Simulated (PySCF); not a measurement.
A series of related molecules.

All values: PBE0/pcSseg-1 (PySCF) at GFN2-xTB geometries, gas phase, one conformer each.

Problem. Rank by HOMO–LUMO gap, highest first.
A. `Cc1cn([SiH3])nn1`
B. `C=Cn1cc(C)nn1`
C. `CCN1C=C(C)N=N1`
D. `C=CN1N=NC(C)=C1C`

Solution. C (7.28 eV), A (6.99 eV), B (5.98 eV), D (5.80 eV).

Problem. Rank by HOMO energy, highest first.
A. `CCCCn1cc(C)nn1`
B. `C=Cn1nnc(C)c1OC`
C. `C=CN1N=NC(C)=C1CC`
D. `Cc1cn([SiH3])nn1`

Solution. B (-6.66 eV), C (-6.83 eV), A (-7.07 eV), D (-7.23 eV).

All values together:

| SMILES | change | formula | μ (D) | HOMO (eV) | LUMO (eV) | lowest IAO charge (e) | highest IAO charge (e) | lowest Hirshfeld charge (e) | highest Hirshfeld charge (e) |
| --- | --- | --- | --- | --- | --- | --- | --- | --- | --- |
| C=Cn1cc(C)nn1 | parent | C5H7N3 | 3.98 | -7.04 | -1.06 | -0.433 (C) | +0.180 (H) | -0.136 (N) | +0.067 (H) |
| C=Cn1nnc(C)c1[SiH3] | H replaced by SiH3 | C5H9N3Si | 3.72 | -7.07 | -1.36 | -0.437 (C) | +0.594 (Si) | -0.135 (N) | +0.318 (Si) |
| C=Cn1nnc(C)c1OC | H replaced by OCH3 | C6H9N3O | 4.85 | -6.66 | -0.82 | -0.432 (C) | +0.217 (C) | -0.134 (N) | +0.094 (C) |
| CCn1cc(C)nn1 | vinyl replaced by C2H5 | C5H9N3 | 4.50 | -7.12 | 0.16 | -0.433 (C) | +0.172 (H) | -0.152 (N) | +0.063 (H) |
| C=Cn1nnc(C)c1CC | H replaced by C2H5 | C7H11N3 | 4.56 | -6.83 | -1.00 | -0.436 (C) | +0.181 (H) | -0.139 (N) | +0.059 (H) |
| Cc1cn([SiH3])nn1 | vinyl replaced by SiH3 | C3H7N3Si | 4.13 | -7.23 | -0.24 | -0.436 (C) | +0.761 (Si) | -0.138 (N) | +0.391 (Si) |
| C=Cn1nnc(C)c1C | H replaced by CH3 | C6H9N3 | 4.56 | -6.85 | -1.04 | -0.437 (C) | +0.180 (H) | -0.139 (N) | +0.060 (H) |
| Cc1cn(C(C)C)nn1 | vinyl replaced by iPr | C6H11N3 | 4.61 | -7.07 | 0.22 | -0.435 (C) | +0.168 (H) | -0.152 (N) | +0.062 (H) |
| CCCCn1cc(C)nn1 | vinyl replaced by nBu | C7H13N3 | 4.39 | -7.07 | 0.16 | -0.432 (C) | +0.168 (H) | -0.151 (N) | +0.063 (H) |

Conformers: `[CH2:1]=[CH:2][n:3]1[cH:4][c:5]([CH3:6])[n:7][n:8]1` with C1–C2–N3–C4 180°; `[CH2:1]=[CH:2][n:3]1[n:4][n:5][c:6]([CH3:7])[c:8]1[SiH3:9]` with C1–C2–N3–N4 0°; `[CH2:1]=[CH:2][n:3]1[n:4][n:5][c:6]([CH3:7])[c:8]1[O:9][CH3:10]` with C1–C2–N3–N4 0°, C6–C8–O9–C10 0°; `[CH3:1][CH2:2][n:3]1[cH:4][c:5]([CH3:6])[n:7][n:8]1` with C1–C2–N3–C4 76°; `[CH2:1]=[CH:2][n:3]1[n:4][n:5][c:6]([CH3:7])[c:8]1[CH2:9][CH3:10]` with C1–C2–N3–N4 2°, C6–C8–C9–C10 -99°; `[CH2:1]=[CH:2][n:3]1[n:4][n:5][c:6]([CH3:7])[c:8]1[CH3:9]` with C1–C2–N3–N4 0°; `[CH3:1][c:2]1[cH:3][n:4]([CH:5]([CH3:6])[CH3:7])[n:8][n:9]1` with C3–N4–C5–C6 61°; `[CH3:1][CH2:2][CH2:3][CH2:4][n:5]1[cH:6][c:7]([CH3:8])[n:9][n:10]1` with C1–C2–C3–C4 180°, C2–C3–C4–N5 -65°, C3–C4–N5–C6 102°.

Problem. Give the shifts from the parent, `C=Cn1cc(C)nn1`.

Solution. 
| SMILES | change in μ (D) | change in HOMO (eV) | change in LUMO (eV) |
| --- | --- | --- | --- |
| C=Cn1nnc(C)c1[SiH3] | -0.26 | -0.03 | -0.30 |
| C=Cn1nnc(C)c1OC | +0.87 | +0.38 | +0.24 |
| CCn1cc(C)nn1 | +0.52 | -0.08 | +1.22 |
| C=Cn1nnc(C)c1CC | +0.58 | +0.21 | +0.06 |
| Cc1cn([SiH3])nn1 | +0.15 | -0.19 | +0.82 |
| C=Cn1nnc(C)c1C | +0.58 | +0.19 | +0.02 |
| Cc1cn(C(C)C)nn1 | +0.63 | -0.03 | +1.28 |
| CCCCn1cc(C)nn1 | +0.41 | -0.03 | +1.22 |

Timing: 9 timed runs behind this (PBE0/pcSseg-1 NMR shielding; inputs of 14 to 23 atoms) needed 21 s to 1.7 min of wall time each (median 40 s), on one thread of Arm Neoverse V1 (where recorded). Some hosts were shared with other jobs.
